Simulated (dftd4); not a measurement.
C$_{5}$H$_{15}$NSi, charge +1, doublet, at a GFN2-xTB geometry (a state made from the parent by changing its charge; the spin is typed, not shown lowest); D4 for pbe0 run with dftd4 4.2.0.

The dftd4 input:
```
$ dftd4 mol.xyz --func pbe0 --charge 1 --json dftd4.json --noedisp --grad

# file mol.xyz
22

C      1.66631744    -1.07735153     0.99444772
N      1.08480118    -0.23361964     0.01038873
C      1.98885817     0.26785928    -0.96356728
Si    -0.64323985     0.18076934     0.01632876
C     -1.41705726    -1.24276067    -1.02809155
C     -1.25298730     0.10038893     1.81315466
C     -0.85183688     1.85416241    -0.85350801
H      0.90054304    -1.56308807     1.59127681
H      2.31007568    -1.83105018     0.53277412
H      2.30686906    -0.49486115     1.66809879
H      2.59397220    -0.53911882    -1.38678821
H      1.45812848     0.78326833    -1.75770856
H      2.69375754     0.97243580    -0.50549762
H     -1.22567883    -2.20767513    -0.57103397
H     -2.48869804    -1.08638974    -1.07851229
H     -1.01627798    -1.24453578    -2.03602595
H     -0.59500774     0.64115128     2.48762884
H     -1.35343795    -0.91651183     2.18168537
H     -2.23520954     0.55914069     1.87949676
H     -1.85589513     2.22902150    -0.67685766
H     -0.72426613     1.79082981    -1.93056946
H     -0.15689027     2.59815918    -0.47390408
```

The log (banner, timings and long lists left out):

```
                    ____  _____ _____     ____  _  _
      -------------|  _ \|  ___|_   _|---|  _ \| || |------------
     |             | | | | |_    | | ___ | | | | || |_           |
     |             | |_| |  _|   | ||___|| |_| |__   _|          |
     |             |____/|_|     |_|     |____/   |_|            |
     |             ===================================           |
     |            E. Caldeweyher, S. Ehlert & S. Grimme          |
     |          Mulliken Center for Theoretical Chemistry        |
     |                    University of Bonn                     |
      -----------------------------------------------------------

Rational (Becke-Johnson) damping: pbe0-D4-ATM
---------------------
  s6         1.0000
  s8         1.2007
  s9         1.0000
  a1         0.4009
  a2         5.0293
 alp        16.0000
--------------------

Dispersion energy:      -1.5534408279369E-02 Eh

Gradient norm:           9.8171290692777E-04 Eh/a0
--------------------------------------------------
     #    Z           dE/dx      dE/dy      dE/dz
--------------------------------------------------
     1    6 C     2.320E-04 -1.341E-04  1.416E-04
     2    7 N     2.810E-04 -6.054E-05  3.110E-06
     3    6 C     2.782E-04  4.611E-05 -1.225E-04
     4   14 Si   -1.437E-04  1.197E-05 -1.143E-05
     5    6 C    -2.786E-04 -2.332E-04 -1.958E-04
     6    6 C    -2.188E-04  2.473E-05  3.351E-04
     7    6 C    -1.449E-04  3.434E-04 -1.504E-04
     8    1 H     6.509E-05 -5.652E-05  6.094E-05
     9    1 H     7.933E-05 -5.325E-05  3.093E-05
    10    1 H     8.808E-05 -3.279E-05  4.913E-05
    11    1 H     9.138E-05 -3.098E-06 -4.330E-05
    12    1 H     8.353E-05  2.655E-05 -5.757E-05
    13    1 H     9.945E-05  1.923E-05 -2.746E-05
    14    1 H    -7.702E-05 -8.210E-05 -5.779E-05
    15    1 H    -6.453E-05 -6.271E-05 -5.127E-05
    16    1 H    -7.538E-05 -7.456E-05 -6.945E-05
    17    1 H    -5.602E-05  2.253E-05  1.008E-04
    18    1 H    -6.682E-05 -4.978E-07  9.359E-05
    19    1 H    -5.407E-05  1.214E-05  8.286E-05
    20    1 H    -3.680E-05  8.674E-05 -3.172E-05
    21    1 H    -4.495E-05  9.291E-05 -4.988E-05
    22    1 H    -3.652E-05  1.071E-04 -2.948E-05
--------------------------------------------------

Virial:
--------------------------------------------------
      component           x          y          z
--------------------------------------------------
          x       7.340E-03 -6.000E-04 -8.544E-05
          y      -6.000E-04  4.436E-03 -6.736E-04
          z      -8.544E-05 -6.736E-04  4.797E-03
--------------------------------------------------

[Info] Dispersion results written to 'dftd4.txt'
[Info] JSON dump of results written to 'dftd4.json'
```
